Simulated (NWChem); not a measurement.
|  | SMILES | formula | geometry optimised at |
|---|---|---|---|
| A | COC=C(F)F | C3H4F2O | PBE-D3(BJ)/def2-SVP |
| B | [Cl][GeH]1[O]C[O]1 | CH3ClGeO2 | PBE-D3(BJ)/def2-SVP |
| C | [OH][Ge][Cl] | GeHOCl, singlet | PBE0/def2-SVP |
| D | C=C(Cl)I | C2H2ClI | PBE0/def2-SVP |

Question: Rank by dipole moment, lowest first, as NWChem gives it at r2SCAN0/def2-SVP; def2 core potentials past Kr. Flexible species stand in one conformer each, which need not be the lowest.

Answer: D (1.23 D), B (1.49 D), A (2.66 D), C (3.28 D)
